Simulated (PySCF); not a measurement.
Cartesian coordinates (Å):
```xyz
4

B     -0.1482     0.5502     0.2942
N      0.1698    -0.6345     0.1694
H      0.4279    -1.5870     0.0699
H     -0.4494     1.6713     0.4123
```
Charge 0, multiplicity 1.

**Question.** Estimate the LUMO, dipole moment and HOMO that B3LYP-D3(BJ)/def2-TZVP (PySCF) returns for this input.

**Answer.** 
The LUMO is 0.50 eV and the dipole moment is 0.02 D. The HOMO comes out as -8.31 eV.
